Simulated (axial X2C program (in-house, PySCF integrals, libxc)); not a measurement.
# Low determinants of SiAt⁻ at the PBE0 level, two-component

Calculated with an in-house all-electron X2C program for linear molecules (integrals from PySCF). Two-component (2c) means X2C with spin–orbit coupling and atomic mean-field two-electron Coulomb and Gaunt terms. Basis: At dyall-acv3z [13s15p11d6f1g], Si dyall-av3z [9s8p3d2f] (cores contracted in-house); Gaussian nuclei, density fitting, unrestricted open shells. Masses: At 209.987 u, Si 27.977 u.

Search at 2.787 Å (vertical energies from the lowest determinant):

```tsv
ΔE (eV)	state	electrons beyond evenly filled partner blocks	electrons in ±ω = 1/2, 3/2, 5/2, 7/2
0.00	Ω = 1	ω = -1/2, ω = 3/2	59 29 10 2
0.62	Ω = 0	none	60 28 10 2
0.74	Ω = 2	ω = 1/2, ω = 3/2	59 29 10 2
0.87	Ω = 0	none	58 30 10 2
1.56	Ω = 1	2 × ω = 1/2	60 28 10 2
2.84	Ω = 3	2 × ω = 3/2	58 30 10 2
3.34	Ω = 3	2 × ω = 3/2	60 28 10 2
```

Lowest determinant, Ω = 1 (⟨Sz⟩ = 1.00, ⟨Lz⟩ = 0.00 at PBE0): Re = 2.775 Å, ωe = 219.9 cm⁻¹.

The determinant in row 2 of the search, Ω = 0 (closed shell), was followed along the bond at PBE0; measured from the minimum of the lowest determinant it gives:

Te = 0.609 eV (4910 cm⁻¹), Re = 2.709 Å, ωe = 243.3 cm⁻¹.

(1) Compare the bond of the determinant in row 2 with that of the lowest one.

The search compares states at one distance, so a state with another bond length can lie lower; it is not exhaustive and yields mostly the lowest determinant of each block pattern, so other components and higher states of one pattern are missing. These are energies of single determinants, not of spin-adapted states; PBE0 term energies can be off by some tenths of an eV, and the functional has no current term. Open-shell Ω = 0 determinants with evenly filled partner blocks cannot be reached by this program, so the Ω shown need not be the lowest component. The lowest determinant need not be the ground state where others lie within half an eV. A closed-shell Ω = 0 row of a π² shell mixes the 0⁺ component of the triplet with ¹Σ⁺ and matches no level; 0⁺ can lie lowest. For an anion, determinants above electron detachment are held by the basis set. The highest occupied level of some functionals is positive through self-interaction error; at Hartree–Fock it is bound. Row 1 has a positive highest level at its minimum. Row 2 has a positive highest level at its minimum.

Answers

(1) At PBE0 its Re is 0.066 Å shorter and its force constant, which goes as ωe², is 1.22 times that of the lowest determinant. T0 ≈ Te + Δωe/2 = 4910 + (12) = 4922 cm⁻¹.

Run times: 3 timed runs behind this (inputs of 2 atoms) needed 6.4 to 57 s of wall time each, on one thread (processor not recorded).
